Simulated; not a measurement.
Values are calculated unless marked as measured or tabulated.
Pu19+, configuration [Xe] 4f14 5d7. Code: a radial shooting solver on a logarithmic mesh with Libxc functionals. Model: scalar-relativistic Kohn-Sham, r2SCAN, spin-polarised, spherical densities, finite nucleus; open shells are filled with parallel spins first (spin-orbit coupling, left out, can overturn this in heavy ions); meta-GGA in the generalised Kohn-Sham scheme; Fermi nuclear charge, rms radius 5.8948 fm.

Normalised radial functions P(r) = r R(r), r in bohr:

```
   r/bohr * 4f down, o 5p down, + 5d down (the largest magnitude, 1.81, reaches the edge; | marks zero, & curves that meet)
 0.001037                             &
 0.001362                             &
 0.001773                             &
 0.002327                             &
  0.00303                             &o
 0.003946                             &o
 0.005179                             &o
 0.006744                             & o
 0.008852                             &  o
  0.01153                             &  o
  0.01501                             *+   o
   0.0197                             *+    o
  0.02565                             * +    o
  0.03367                             *  +  o
  0.04384                             |*  o+
  0.05709                             o *    +
  0.07494                        o    |   *   +
  0.09758                    o        |       &
   0.1281                      o      |   +        *
   0.1668                          +  o                   *
   0.2172                   +         |         o              *
    0.285                  +          |           o              *
   0.3712                         +   |  o                    *
   0.4872                o            |        +      *
   0.6344       o                     |        *         +
    0.826           o                 |  *               +
    1.084                    o        |*          +
    1.412                           o *   +
    1.853                             &+
    2.413                             &
```

4f down: eigenvalue -810.60 eV, 0 radial nodes, <r> = 0.337 bohr, 90 % of the charge inside 0.519 bohr. 5p down: eigenvalue -592.99 eV, 3 radial nodes at r = 0.0580, 0.166, 0.389 bohr, <r> = 0.691 bohr, 90 % of the charge inside 0.973 bohr. 5d down: eigenvalue -463.97 eV, 2 radial nodes at r = 0.151, 0.408 bohr, <r> = 0.769 bohr, 90 % of the charge inside 1.09 bohr.

Run time: the run behind this took 0.28 s of wall time on one thread (processor not recorded).
